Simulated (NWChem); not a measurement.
```json
[
 {"": "A", "SMILES": "[SiH3][Te]Cl", "formula": "SiH3TeCl", "geometry optimised at": "PBE0/def2-SVP"},
 {"": "B", "SMILES": "IB(O)F", "formula": "BHOIF", "geometry optimised at": "PBE0/def2-SVP"},
 {"": "C", "SMILES": "[SiH3][Te]I", "formula": "SiH3TeI", "geometry optimised at": "PBE0/def2-SVP"},
 {"": "D", "SMILES": "[GeH3][SiH3]", "formula": "GeSiH6", "geometry optimised at": "PBE0/def2-SVP"}
]
```

Q: Rank by vertical ionisation energy (ΔSCF), lowest first, as NWChem gives it at CAM-B3LYP/def2-SVP; def2 core potentials past Kr. Flexible species stand in one conformer each, which need not be the lowest.

A: C (8.40 eV), A (8.67 eV), B (10.14 eV), D (10.52 eV)
